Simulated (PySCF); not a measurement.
Al2(mu-F)2(OH)4 (Al2F2H4O4), SMILES [OH][Al]([OH])[F].[OH][Al]([OH])[F] (of the two monomers; the molecule is their bridged dimer), neutral, multiplicity 1.

Coordinates come from a PBE0-D3(BJ)/def2-SVP optimisation. The isomer is the one that the SMILES or the coordinates give; other isomers of the formula were not compared. Other conformers were not sampled.

Method: IEF-PCM-B3LYP/def2-SVP in PySCF 2.14.0.

The values are the electrostatic part of the solvation free energy, E(continuum) − E(gas) at the gas-phase geometry, in a cavity of scaled van der Waals radii (PySCF's table); cavitation and dispersion terms are not included. A continuum can't describe solvent molecules that bind to the metal. In vacuum the orbital gap is 7.95 eV. The dipole moment in vacuum is 0.00 D.

Question: Estimate the values in water (ε = 78.36), 1-octanol (ε = 9.86), acetonitrile (ε = 35.69). (An estimate is asked for; the answer gives what the named calculation found.)

Answer: 
| solvent | ε | ΔG(elec) (kcal/mol) | dipole (D) | gap (eV) |
|---|---|---|---|---|
| water | 78.36 | -13.2 | 0.00 | 8.07 |
| 1-octanol | 9.86 | -11.4 | 0.00 | 8.05 |
| acetonitrile | 35.69 | -12.9 | 0.00 | 8.06 |
